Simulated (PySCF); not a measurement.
C11H11ClN2.
Cartesian coordinates in Å at the PBE0-D3(BJ)/def2-SVP level; atoms count from 1:
```xyz
25
C11H11ClN2 angstrom
C     -3.9697    0.2024    0.2372
C     -2.4788    0.3748    0.2426
C     -1.9010    1.6486    0.1861
C     -0.5206    1.8143    0.1650
C      0.3363    0.7070    0.2028
C      1.7953    0.8659    0.1845
C      2.5532    2.0648    0.1761
C      3.8602    1.6268    0.1597
Cl     5.3288    2.4964    0.1413
N      3.8430    0.2712    0.1603
C      4.9709   -0.6228    0.1521
N      2.5978   -0.1981    0.1757
C     -0.2365   -0.5700    0.2623
C     -1.6173   -0.7283    0.2822
H     -4.2614   -0.7993    0.5836
H     -4.3800    0.3328   -0.7783
H     -4.4637    0.9444    0.8826
H     -2.5469    2.5309    0.1585
H     -0.1055    2.8236    0.1189
H      2.2157    3.0965    0.1831
H      5.5861   -0.4883    1.0541
H      5.5985   -0.4533   -0.7349
H      4.5687   -1.6413    0.1299
H      0.4239   -1.4384    0.2958
H     -2.0406   -1.7356    0.3324
```

Method used: TDDFT B3LYP/def2-SVPD, vertical, gas phase, core orbitals frozen in the response in PySCF 2.14.0, density-fitted response routines.

Frontier orbitals with the atoms that hold most of them (Löwdin shares over 4%, at most four atoms; ? is withheld):

| orbital | ε (eV) | atoms |
| --- | --- | --- |
| LUMO+2 | 0.20 | Cl9 43%, C8 18%, C11 9%, H21 6% |
| LUMO+1 | -0.42 | C4 19%, C14 17%, C3 13%, C13 12% |
| LUMO | -0.90 | ? |
| HOMO | ? | ? |
| HOMO-1 | -6.89 | C7 15%, C8 12%, C14 11%, C4 10% |
| HOMO-2 | -7.04 | C3 12%, C13 12%, C7 11%, C4 11% |
| HOMO-3 | -7.85 | N10 16%, C6 16%, C2 11%, C5 9% |

Question: Give the leading atoms of the HOMO.

Answer: C5 (bonded to 3 C) 14%; C2 (bonded to 3 C) 14%; N10 (bonded to 2 C and N) 11%; N12 (bonded to C and N) 10%. By element: carbon 27% or more, nitrogen 20%.

Question: Which atoms hold the LUMO, and with what shares?

Answer: C2 (bonded to 3 C) 14%; C5 (bonded to 3 C) 14%; N12 (bonded to C and N) 13%; C13 (bonded to 2 C and H) 10%. By element: carbon 38% or more, nitrogen 13% or more.

Question: What is the HOMO energy, and the HOMO–LUMO gap?

Answer: ε(HOMO) = -6.03 eV; the gap is 5.13 eV (0.1887 hartree).

Question: The HOMO–LUMO gap is 5.13 eV. Where does the response calculation put the lowest singlet, and from which orbitals?

Answer: S1 is at 4.73 eV (f = 0.127), 0.41 eV below the gap, made of HOMO→LUMO+1 (44%), HOMO→LUMO (34%), HOMO-1→LUMO (13%). Its leading pair isn't HOMO and LUMO; the energies of that pair differ by 5.62 eV. Without the coupling terms of the response equations the lowest excitation would equal the gap.

Next come S2 at 4.84 eV (f 0.417), HOMO→LUMO (61%), HOMO→LUMO+1 (25%); S3 at 5.34 eV (f 0.0080), HOMO-2→LUMO (43%), HOMO→LUMO+3 (28%), HOMO-1→LUMO (21%); S4 at 5.58 eV (f 0.0045), HOMO→LUMO+2 (82%), HOMO→LUMO+3 (13%); S5 at 5.61 eV (f 0.100), HOMO-1→LUMO (54%), HOMO→LUMO+1 (21%), HOMO→LUMO+3 (18%).

One conformer stands for the species.

Cost: the TDDFT B3LYP/def2-SVPD run behind this (25 atoms in its input) took 3.8 min on one thread of Arm Neoverse V1, with a peak memory of 2.1 GiB. The host was shared with other jobs, which can slow a run.
